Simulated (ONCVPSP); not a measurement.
## Scattering properties, ONCV potential for promethium (Pm)

```
Element                 : Pm
Generator               : ONCVPSP 4.0.1
Type                    : optimised norm-conserving Vanderbilt (ONCV)
Functional              : BLYP
Relativity              : scalar-relativistic
Frozen core             : [Kr] 4d10
Valence charge          : 15
Reference configuration : 4f5 5s2 5p6 6s2
Partial waves           : 5s+6s: rc 2.00 bohr, ncon 4, nbas 8, qcut 5.5 1/bohr, 2 projectors; 5p: rc 2.80 bohr, ncon 3, nbas 7, qcut 5.4 1/bohr, 3 projectors, debl 3.3 Ha; d scattering state at 0.02 Ha: rc 2.80 bohr, ncon 4, nbas 7, qcut 3.9 1/bohr, 2 projectors, debl 0.9 Ha; 4f: rc 0.75 bohr, ncon 4, nbas 9, qcut 14.4 1/bohr, 2 projectors, debl 3.1 Ha
Local potential         : polynomial inside 0.55 bohr (lpopt 5, dvloc0 2 Ha)
Core correction         : Teter function, fcfact 2.5, rcfact 1.2
```

In the d channel the program set the typed energies aside and used 0.050, 0.950 Ha.

The phase is arctan(r·R′/R) of the radial function R(r), unwrapped; energies in Ha, scanned from -3 to 5 Ha. A pole is an energy at which the radial function vanishes at the test radius. The pseudo phase is shifted by a multiple of π to meet the all-electron one at the reference energy, and phase errors are pseudo minus all-electron; the curves can meet again beyond the range given. Levels narrower than the energy grid can be missing from the lists of poles. Where the grid stepped over a known ghost or core level, its pole and its step of π were put in at the level’s energy.

```
channel  radius (bohr)  reference energy (Ha)  poles, all-electron      poles, pseudo  unbroken range about the reference energy with phases within 0.05 rad  phase error 1 Ha above the reference energy (rad)
      s           2.03                  -0.13                -0.96       -0.96, -0.80                                                             above -0.8                                             +0.001
      p           2.83                  -0.82          -0.69, 2.34        -0.69, 2.34                                                        the whole range                                             -0.004
      d           2.83                   0.05           0.46, 3.53  -1.58, 0.46, 3.53                                                             above -1.6                                             +0.000
      f           0.76                  -0.07                 none               none                                                        the whole range                                             +0.000
```

Note: ghosts flagged at negative energy: s at -1111.1 eV, s at -21.6 eV, p at -359.0 eV, d at -43.1 eV; no localised positive-energy state flagged. A true bound ghost makes a file unfit for plane-wave use.

Phases in the p channel:

```json
{"E (Ha)": "-2.98", "all-electron": "1.385", "pseudo": "1.385"}
{"E (Ha)": "-2.76", "all-electron": "1.374", "pseudo": "1.374"}
{"E (Ha)": "-2.54", "all-electron": "1.361", "pseudo": "1.361"}
{"E (Ha)": "-2.32", "all-electron": "1.345", "pseudo": "1.345"}
{"E (Ha)": "-2.10", "all-electron": "1.325", "pseudo": "1.325"}
{"E (Ha)": "-1.88", "all-electron": "1.298", "pseudo": "1.297"}
{"E (Ha)": "-1.66", "all-electron": "1.257", "pseudo": "1.257"}
{"E (Ha)": "-1.44", "all-electron": "1.188", "pseudo": "1.187"}
{"E (Ha)": "-1.22", "all-electron": "1.023", "pseudo": "1.023"}
{"E (Ha)": "-1.00", "all-electron": "0.087", "pseudo": "0.085"}
{"E (Ha)": "-0.78", "all-electron": "-1.433", "pseudo": "-1.433"}
{"E (Ha)": "-0.56", "all-electron": "-1.683", "pseudo": "-1.683"}
{"E (Ha)": "-0.34", "all-electron": "-1.808", "pseudo": "-1.809"}
{"E (Ha)": "-0.12", "all-electron": "-1.933", "pseudo": "-1.934"}
{"E (Ha)": "0.10", "all-electron": "-2.121", "pseudo": "-2.124"}
{"E (Ha)": "0.32", "all-electron": "-2.512", "pseudo": "-2.520"}
{"E (Ha)": "0.54", "all-electron": "-3.329", "pseudo": "-3.342"}
{"E (Ha)": "0.76", "all-electron": "-4.019", "pseudo": "-4.025"}
{"E (Ha)": "0.98", "all-electron": "-4.317", "pseudo": "-4.320"}
{"E (Ha)": "1.20", "all-electron": "-4.462", "pseudo": "-4.463"}
{"E (Ha)": "1.42", "all-electron": "-4.546", "pseudo": "-4.546"}
{"E (Ha)": "1.64", "all-electron": "-4.602", "pseudo": "-4.603"}
{"E (Ha)": "1.86", "all-electron": "-4.644", "pseudo": "-4.644"}
{"E (Ha)": "2.08", "all-electron": "-4.678", "pseudo": "-4.678"}
{"E (Ha)": "2.30", "all-electron": "-4.707", "pseudo": "-4.707"}
{"E (Ha)": "2.52", "all-electron": "-4.734", "pseudo": "-4.734"}
{"E (Ha)": "2.74", "all-electron": "-4.762", "pseudo": "-4.762"}
{"E (Ha)": "2.96", "all-electron": "-4.791", "pseudo": "-4.791"}
{"E (Ha)": "3.18", "all-electron": "-4.826", "pseudo": "-4.826"}
{"E (Ha)": "3.40", "all-electron": "-4.871", "pseudo": "-4.872"}
{"E (Ha)": "3.62", "all-electron": "-4.938", "pseudo": "-4.938"}
{"E (Ha)": "3.84", "all-electron": "-5.054", "pseudo": "-5.056"}
{"E (Ha)": "4.06", "all-electron": "-5.324", "pseudo": "-5.330"}
{"E (Ha)": "4.28", "all-electron": "-6.164", "pseudo": "-6.185"}
{"E (Ha)": "4.50", "all-electron": "-7.150", "pseudo": "-7.159"}
{"E (Ha)": "4.72", "all-electron": "-7.476", "pseudo": "-7.479"}
{"E (Ha)": "4.94", "all-electron": "-7.607", "pseudo": "-7.608"}
```

Timing: the ONCVPSP run behind this needed 7.7 s on one thread (processor not recorded).
